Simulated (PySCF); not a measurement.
C7H6F2.
Cartesian coordinates in Å at the GFN2-xTB level; atoms count from 1:
```xyz
15
C7H6F2 angstrom
C     -2.3096   -1.2442    0.1046
C     -1.0722   -0.7853    0.0533
C      0.2793   -1.3674   -0.0241
C      0.8704   -0.1493   -0.0254
C      2.2735    0.3371   -0.0731
F      2.4949    1.1082   -1.1732
F      3.1542   -0.6912   -0.1444
C     -0.4225    0.5638    0.0450
C     -0.8158    1.8234    0.0687
H     -2.5203   -2.3002    0.0961
H     -3.1534   -0.5784    0.1562
H      0.6472   -2.3743   -0.0619
H      2.5393    0.9475    0.8089
H     -1.8594    2.0823    0.1107
H     -0.1099    2.6360    0.0367
```

Computed with TDDFT PBE0/def2-SVPD, vertical, gas phase, core orbitals frozen in the response in PySCF.

Transition dipole moments from the ground state, in atomic units and in the frame of the coordinates above (overall signs are arbitrary), for the states with f of 0.002 or more among the lowest 8:

| state | E (hartree) | μx | μy | μz |
| --- | --- | --- | --- | --- |
| S1 | 0.1788 | 0.349 | 0.618 | -0.007 |
| S2 | 0.1815 | -0.477 | -0.388 | 0.022 |
| S3 | 0.2274 | -1.857 | -0.006 | 0.101 |
| S4 | 0.2356 | 0.210 | 1.788 | 0.023 |
| S6 | 0.2499 | 0.021 | 0.090 | -0.247 |
| S8 | 0.2623 | 0.108 | -0.034 | 0.025 |

(1) Work out the oscillator strengths.

(2) What angle do the transition dipoles of S1 and S6 make?

(3) How is the summed strength of these states shared among x, y and z?

Results:

(1) f = (2/3) ΔE |μ|² with ΔE in hartree (27.2114 eV).

| state | \|μ\|² (au) | \|μ\| (D) | f |
| --- | --- | --- | --- |
| S1 | 0.504 | 1.80 | 0.060 |
| S2 | 0.379 | 1.56 | 0.046 |
| S3 | 3.459 | 4.73 | 0.524 |
| S4 | 3.243 | 4.58 | 0.509 |
| S6 | 0.070 | 0.67 | 0.012 |
| S8 | 0.013 | 0.29 | 0.002 |

(2) |cos θ| = |μa·μb| / (|μa| |μb|) = 0.35, so θ ≈ 70° (taken between 0 and 90°, since the signs are arbitrary).

(3) (2/3) Σ ΔE μα² gives 0.574 for x, 0.568 for y and 0.012 for z, 1.154 in all.

One conformer stands for the species.

The TDDFT PBE0/def2-SVPD run behind this (15 atoms in its input) took 55 s on one thread of Intel Xeon Platinum 8488C, with a peak memory of 0.95 GiB. The host was shared with other jobs.
